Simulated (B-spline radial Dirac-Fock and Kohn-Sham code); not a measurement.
Magnetic form factor of the 3d shell of Pu⁷⁴⁺

System: the Pu⁷⁴⁺ ion, [Ar] 3d2.

Level of theory: configuration-average Dirac-Fock orbitals; a radial atomic solver. ⟨j_K⟩ is the integral of the 3d radial density with the spherical Bessel function j_K(4πsr), s = sin θ/λ.

```
s (Å⁻¹)    ⟨j0⟩    ⟨j2⟩    ⟨j4⟩
      0  1.0000  0.0000  0.0000
   0.05  0.9997  0.0001  0.0000
    0.1  0.9987  0.0005  0.0000
   0.15  0.9971  0.0012  0.0000
    0.2  0.9948  0.0021  0.0000
   0.25  0.9918  0.0033  0.0000
    0.3  0.9883  0.0047  0.0000
   0.35  0.9840  0.0064  0.0000
    0.4  0.9792  0.0083  0.0000
   0.45  0.9738  0.0104  0.0000
    0.5  0.9677  0.0128  0.0001
    0.6  0.9538  0.0183  0.0001
    0.7  0.9377  0.0246  0.0003
    0.8  0.9194  0.0317  0.0004
    0.9  0.8991  0.0394  0.0007
      1  0.8770  0.0478  0.0010
    1.1  0.8531  0.0568  0.0014
    1.2  0.8277  0.0662  0.0020
    1.4  0.7730  0.0859  0.0035
    1.6  0.7142  0.1063  0.0057
```

Radial moments of the shell: ⟨r²⟩ = 0.01781, ⟨r⁴⟩ = 0.0005279, ⟨r⁶⟩ = 2.347e-05 in powers of bohr.

Values without a named source are computed, but for edge energies of neutral atoms, which are taken from tables.
